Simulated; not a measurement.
The same ligand exchange along the group B, Al, Ga, In.

Calculated with an electronic-structure code (gas phase, PBE0-D4/def2-TZVP geometries, no zero-point term in ΔE). CCSD(T)/CBS adds triple-zeta CCSD(T) − MP2 to the extrapolated MP2 energy (def2 sets, frozen cores). Small cases extrapolate CCSD(T) itself. DFT in def2-TZVPP. def2 core potentials past Kr. For Ga, In outer-core shells are correlated without core-valence functions, which leaves a few kJ/mol of doubt a bond. Scalar relativity is left out up to krypton. One conformer a species, not always the lowest.

```
                                                  reaction  HF/CBS(def2) (kJ/mol)  r2SCAN-D4 (kJ/mol)
                        `COB(S)S` + NH₃ → `NB(S)S` + CH₃OH                     21                  26
`C[O][Al]([SH])[SH]` + NH₃ → `[NH2][Al]([SH])[SH]` + CH₃OH                     47                  47
`C[O][Ga]([SH])[SH]` + NH₃ → `[NH2][Ga]([SH])[SH]` + CH₃OH                     16                  23
`C[O][In]([SH])[SH]` + NH₃ → `[NH2][In]([SH])[SH]` + CH₃OH                     12                  21
```

(1) Give the CCSD(T)/CBS values in the same order. (Best estimate.)

Largest T1 diagnostic: 0.015, for `C[O][In]([SH])[SH]`.

Extrapolated directly: `COB(S)S` + NH₃ → `NB(S)S` + CH₃OH.

Answers

(1) The program gave: 25, 45, 18, 17 kJ/mol.

Wall times of runs on species here (4 to 10 atoms): PBE0-D4/def2-TZVPP single point (10 runs), 0.46 to 7 s each; PBE0-D4/def2-TZVP vibrational analysis (7 runs), 7.5 s to 3.9 min each. They ran on 2 to 4 threads of various AMD EPYC and Arm Neoverse processors (where recorded). Some hosts were shared, and the program was a development build.
